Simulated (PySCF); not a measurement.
Gas-phase reaction: 4 Se(CH₃)₂ ⇌ 4 H₂Se + 2 C₂H₅ + C₄H₆ (cyclic)

Computed with PySCF (xtb for GFN2) and rigid-rotor harmonic-oscillator thermochemistry at 1 bar. S°(298 K) at PBE0/def2-TZVP differs from the NASA 1993 table for C₂H₅ (+9 J/mol/K); whether the harmonic model or the table's entry is off was not settled. † marks an energy on the PBE0/def2-TZVP geometry and frequencies; other levels use their own. CCSD(T) freezes the core. Open shells (unrestricted): C₂H₅ (multiplicity 2); the rest are closed-shell singlets. GFN2 has no spin-polarisation term. B3LYP is the form with VWN-RPA correlation. Se: all electrons, no relativistic terms. CCSD(T) isn't extrapolated to the basis-set limit; its ΔH°(298 K) is 396.5 kJ in def2-SVP and 507.0 kJ in def2-TZVPP. The harmonic model lacks anharmonicity and excited electronic states, which grow with temperature; levels with a mode under 35 cm⁻¹ are left out. Internal rotation in Se(CH₃)₂, C₂H₅ is treated as a harmonic vibration of one conformer, which makes the entropy rough.

| level | ΔE electronic, kJ | ΔH°(298 K), kJ | ΔS°(298 K), J/K | ΔG°(800 K), kJ |
|---|---|---|---|---|
| B3LYP/def2-TZVP† | 541 | 455 | 451 | 95 |
| BLYP/def2-TZVP† | 526 | 441 | 451 | 81 |
| CCSD(T)/def2-SVP† | 482 | 396 | 451 | 37 |
| GFN2-xTB | 651 | 563 | 447 | 208 |
| PBE0/def2-QZVP† | 576 | 490 | 451 | 130 |
ΔH° is lowest at CCSD(T)/def2-SVP† and highest at GFN2-xTB. No reference value is set beside these.
